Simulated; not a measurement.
Problem. The dubnium ion Db4+, 101 electrons, occupied as [Rn] 5f14 6d1. Method: Dirac Kohn-Sham, AM05, spin-unpolarised, spherical densities, finite nucleus; open shells are shared between the two j in proportion to 2j + 1; Fermi nuclear charge, rms radius 5.96 fm (estimated from 0.836 A^(1/3) + 0.57 fm); computed with a radial shooting solver on a logarithmic mesh with Libxc functionals.

Spin-orbit splittings of the eigenvalues, e(l+1/2) - e(l-1/2), with zeta = 2 splitting/(2l+1) and mean radii in bohr:

| shell | occ. | splitting (eV) | zeta (eV) | <r> j=l-1/2 | <r> j=l+1/2 |
|---|---|---|---|---|---|
| 2p | 6 | 7563 | 5042 | 0.03594 | 0.04811 |
| 3p | 6 | 1801 | 1201 | 0.1112 | 0.1329 |
| 3d | 10 | 331.8 | 132.7 | 0.1136 | 0.1197 |
| 4p | 6 | 499.8 | 333.2 | 0.2532 | 0.2939 |
| 4d | 10 | ? | ? | 0.2862 | 0.2975 |
| 4f | 14 | 24.53 | 7.009 | 0.2782 | 0.2835 |
| 5p | 6 | 135.7 | 90.49 | 0.5281 | 0.6120 |
| 5d | 10 | 19.77 | 7.907 | 0.6598 | 0.6873 |
| 5f | 14 | 3.366 | 0.9618 | 0.8819 | 0.9065 |
| 6p | 6 | 23.50 | 15.66 | 1.209 | 1.448 |
| 6d | 1 | 1.926 | 0.7704 | 1.898 | 1.986 |
| 6f | 0 | 0.1272 | 0.03634 | 3.681 | 3.725 |
| 7p | 0 | 4.304 | 2.869 | 2.839 | 3.268 |

Estimate the 4d splitting.

Solution. 85.88 eV (zeta = 34.35 eV).

Cost: the run behind this took 0.3 s (wall time) on one thread (processor not recorded).
